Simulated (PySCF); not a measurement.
**Computed properties of Pb(OH)(OMe) (CH₄O₂Pb), SMILES [O](C)[Pb][OH]**

CH4O2Pb, SMILES C[O][Pb][OH] (connectivity only; charge and spin as stated), neutral, multiplicity 1. Geometry: r2SCAN-D4/def2-SVP. The def2 effective core potentials stand for the cores of Pb; spin–orbit coupling is left out. The values are those of a single conformer. All values are computed for the isolated molecule unless a solvent is named; none is compared with measurement here.

**Structure.** All 18 harmonic modes at r2SCAN-D4/def2-SVP (PySCF) are real, so it is a minimum. With heavy atoms numbered as in [Pb:1]([OH:2])[O:4][CH3:5], the shortest bond between them is O4–C5 at 1.394 Å and the longest Pb1–O4 at 2.124 Å.

**Vibrations.** The strongest infrared lines (harmonic, unscaled, degenerate partners summed) lie at 1115 cm⁻¹ (201 km/mol, O 46 %, C 45 %, H 9 %), 2918 cm⁻¹ (134 km/mol, H 97 %), 366 cm⁻¹ (107 km/mol, H 90 %, O 9 %). The softest mode is at 40 cm⁻¹ and the zero-point energy is 33.2 kcal/mol.

**Electronic structure.** B3LYP/def2-TZVP (PySCF) places the frontier levels at -7.08 and -2.43 eV, a gap of 4.65 eV, and gives a dipole moment of 1.64 D and a mean polarisability of 61.0 bohr³.

**Excitations.** TDDFT-CAM-B3LYP/def2-SVPD (PySCF) has S1 at 4.17 eV (297 nm, f = 0.011, weak); the most intense of the 10 singlets computed lies at 6.87 eV (f = 0.18). T1 (TDA) is at 3.78 eV. No vertical singlet excitation falls in the visible range (under 3.1 eV).
